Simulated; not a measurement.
Reactions of `NC[Se][SiH3]`.

Computed with an electronic-structure code on PBE0-D4/def2-TZVP structures; ΔE is electronic, products minus reactants. CCSD(T)/CBS adds triple-zeta CCSD(T) − MP2 to the extrapolated MP2 energy (def2 sets, frozen cores). This one scheme is used for every species. DFT in def2-TZVPP. Elements past krypton have def2 core potentials. For Br, Ge, In, Se outer-core shells are correlated without core-valence functions, which leaves a few kJ/mol of doubt a bond. Scalar relativity is left out up to krypton. Each species was taken in one conformer, which may not be the lowest.

```csv
reaction,r2SCAN-D4 (kJ/mol)
`NC[Se][SiH3]` + `NB(F)F` → `FB(F)N[SiH3]` + `NC[SeH]`,31
`NC[Se][SiH3]` + `[AlH2][SeH]` → `[AlH2][Se][SiH3]` + `NC[SeH]`,7
`NC[Se][SiH3]` + `[OH][InH2]` → `NC[O][InH2]` + `[SiH3][SeH]`,17
`NC[Se][SiH3]` + `N=CS` → `[SiH3]/N=C\S` + `NC[SeH]`,30
`NC[Se][SiH3]` + `OC1=CC1` → `[SiH3]OC1=CC1` + `NC[SeH]`,-8
`NC[Se][SiH3]` + `BO` → `BOCN` + `[SiH3][SeH]`,9
`NC[Se][SiH3]` + GeH₄ → `[SiH3][Se][GeH3]` + CH₃NH₂,-95
`NC[Se][SiH3]` + `[AlH3]` → `[AlH2][Se][SiH3]` + CH₃NH₂,-175
`NC[Se][SiH3]` + `O[SiH](O)Br` → `NC[SeH]` + `O[SiH](Br)O[SiH3]`,-29
`NC[Se][SiH3]` + `N=C=C(O)F` → `OC(F)=C=N[SiH3]` + `NC[SeH]`,23
```

Question: Give the CCSD(T)/CBS values in the same order. (Estimate.)

Answer: the program gave: 27, 5, 22, 33, -12, 15, -97, -173, -34, 22 kJ/mol.

Largest T1 diagnostic: 0.017, for `[OH][InH2]`.

Wall-clock times of runs on species here (4 to 11 atoms): PBE0-D4/def2-TZVPP single point (23 runs), 0.35 to 7 s each; PBE0-D4/def2-TZVP vibrational analysis (19 runs), 6 s to 3 min each. They ran on 2 to 4 threads of various AMD EPYC, Arm Neoverse and Intel Xeon processors (where recorded). Some hosts were shared with other jobs. The program was a development build.
